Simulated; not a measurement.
trans-Cu(MeOH)2(tfac)2 (C₁₂H₁₆CuF₆O₆). Charge 0, multiplicity 2. Geometry r2SCAN-D4/def2-SVP; atoms count from 1.

```xyz
41

C    -1.0823   -0.7665    2.7000
C     0.6639    2.4296   -2.2523
C    -1.1412   -2.2188   -1.8111
C    -2.3516   -2.6826   -2.5783
C    -0.0835   -3.1301   -1.5707
C     1.0898   -2.7675   -0.9078
C     2.1700   -3.8344   -0.6817
C     1.3709    1.8354    1.5044
C     2.5820    2.2964    2.2741
C     0.1973    2.6342    1.5163
C    -0.9669    2.2656    0.8403
C    -2.1844    3.1979    0.9050
Cu    0.1541   -0.1575   -0.2366
F     1.8560   -5.0267   -1.2107
F     2.3520   -4.0116    0.6388
F     3.3359   -3.4465   -1.2075
F    -1.9863    4.2764    1.6775
F    -3.2473    2.5398    1.3853
F    -2.4923    3.6323   -0.3285
O    -0.4651   -1.4443    1.6206
O     0.5267    1.0208   -2.2274
O    -1.1611   -1.0131   -1.4280
O     1.4157   -1.6497   -0.4187
O     1.4887    0.7347    0.8968
O    -1.1857    1.2411    0.1354
H     0.4357   -1.6970    1.8725
H    -1.2813   -1.4431    3.5509
H    -2.0415   -0.3769    2.3309
H    -0.4818    0.0907    3.0570
H    -0.3645    0.7852   -2.5285
H     0.7320    2.8158   -3.2860
H     1.6017    2.6766   -1.7328
H    -0.1680    2.9423   -1.7368
H    -2.2649   -3.7197   -2.9257
H    -2.5122   -2.0160   -3.4399
H    -3.2387   -2.5830   -1.9329
H    -0.1811   -4.1536   -1.9303
H     2.4477    3.2871    2.7274
H     3.4536    2.3068    1.6001
H     2.8063    1.5602    3.0639
H     0.2018    3.5695    2.0751
```

Single mean-field runs in def2-TZVP are fitted with def2-universal-jkfit.

Q: Estimate the Mulliken populations of the heavy atoms from the PBE0/def2-TZVP orbitals of the program.

A: 
```
atom  charge (e)  spin (α − β)  d electrons
  C1       -0.23          0.00            –
  C2       -0.22          0.00            –
  C3        0.44         -0.01            –
  C4       -0.38          0.01            –
  C5       -0.45          0.00            –
  C6        0.29         -0.01            –
  C7        0.45          0.01            –
  C8        0.43         -0.01            –
  C9       -0.38          0.01            –
 C10       -0.48          0.00            –
 C11        0.29          0.00            –
 C12        0.46          0.01            –
Cu13        0.33          0.71         9.47
 F14       -0.16          0.00            –
 F15       -0.16          0.00            –
 F16       -0.15          0.00            –
 F17       -0.16          0.00            –
 F18       -0.15          0.00            –
 F19       -0.16          0.00            –
 O20       -0.40          0.00            –
 O21       -0.40          0.00            –
 O22       -0.37          0.07            –
 O23       -0.34          0.07            –
 O24       -0.33          0.07            –
 O25       -0.34          0.06            –
```
Mulliken values depend strongly on the basis.

Q: Where does the spin sit?

A: Summed by element: C 0.02, Cu 0.71, F 0.00, O 0.28, H 0.00, of 1 unpaired in all. Largest on single atoms: Cu13 0.71, O22 0.07, O23 0.07.

Q: And the Mayer bond orders between heavy atoms (over 0.3)?

A: Cu13–O22 0.53 (1.97 Å); Cu13–O23 0.54 (1.96 Å); Cu13–O24 0.54 (1.97 Å); Cu13–O25 0.52 (1.97 Å); C1–O20 0.96 (1.42 Å); C2–O21 0.97 (1.42 Å); C3–C4 0.98 (1.51 Å); C3–C5 1.27 (1.42 Å); C3–O22 1.47 (1.27 Å); C5–C6 1.41 (1.40 Å); C6–C7 1.02 (1.54 Å); C6–O23 1.47 (1.26 Å); C7–F14 1.14 (1.34 Å); C7–F15 1.14 (1.34 Å); C7–F16 1.17 (1.34 Å); C8–C9 0.98 (1.51 Å); C8–C10 1.25 (1.42 Å); C8–O24 1.49 (1.26 Å); C10–C11 1.40 (1.40 Å); C11–C12 1.02 (1.53 Å); C11–O25 1.44 (1.26 Å); C12–F17 1.15 (1.34 Å); C12–F18 1.16 (1.34 Å); C12–F19 1.15 (1.34 Å).
